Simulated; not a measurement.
```yaml
crystal:
  periodic: [false, false, false]
  atoms:
    - {symbol: Br, position_ang: [-1.868429, -1.226711, 0.994662]}
    - {symbol: C, position_ang: [-1.606065, 4.169266, 2.135873]}
    - {symbol: C, position_ang: [-0.971331, 4.246253, 0.887900]}
    - {symbol: C, position_ang: [-0.440914, 3.084675, 0.292864]}
    - {symbol: C, position_ang: [-0.561115, 1.878934, 0.986174]}
    - {symbol: I, position_ang: [0.589863, 0.204494, 0.048549]}
    - {symbol: C, position_ang: [0.859161, -1.773525, -0.974829]}
    - {symbol: C, position_ang: [1.502071, -1.654769, -2.208279]}
    - {symbol: C, position_ang: [1.888251, -2.837490, -2.868853]}
    - {symbol: C, position_ang: [1.616620, -4.085968, -2.290685]}
    - {symbol: C, position_ang: [0.957719, -4.165085, -1.051753]}
    - {symbol: C, position_ang: [0.561430, -2.995375, -0.379221]}
    - {symbol: C, position_ang: [-1.194611, 1.765274, 2.221614]}
    - {symbol: C, position_ang: [-1.715492, 2.935519, 2.800677]}
    - {symbol: H, position_ang: [-2.027995, 5.077118, 2.593145]}
    - {symbol: H, position_ang: [-0.897817, 5.207866, 0.356627]}
    - {symbol: H, position_ang: [0.054366, 3.137441, -0.689971]}
    - {symbol: H, position_ang: [1.709687, -0.670828, -2.659192]}
    - {symbol: H, position_ang: [2.390572, -2.771402, -3.846435]}
    - {symbol: H, position_ang: [1.912033, -5.008026, -2.813978]}
    - {symbol: H, position_ang: [0.746284, -5.145437, -0.597310]}
    - {symbol: H, position_ang: [0.012757, -3.031560, 0.574987]}
    - {symbol: H, position_ang: [-1.305545, 0.783147, 2.705580]}
    - {symbol: H, position_ang: [-2.211502, 2.876210, 3.781875]}
basis:
  gaussian: {orbitals: def2-TZVP}
magnetization: {spin_polarized: true, initial_magnetization: 2}
hamiltonian: {xc: pbe0, dispersion: d4}
scf: {omitted_lower_state_checks: [starts]}
output: {orbitals: {seedname: orbitals}}
```

```sh
$ dft run in.yaml --threads 4 --pin off --events-out ev --progress --plain --max-ram 6963MiB
```

Question: Does this run fit into the memory that it is given?

Answer: No. It has 530 basis functions, and the program plans for 10 GiB where 7 GiB are given.

Cost: the PBE0-D4/def2-TZVP single point behind this (24 atoms in its input) lasted 16 s of wall time on 4 threads of Arm Neoverse V1. The host was shared, so the time is rough. The program was a development build.
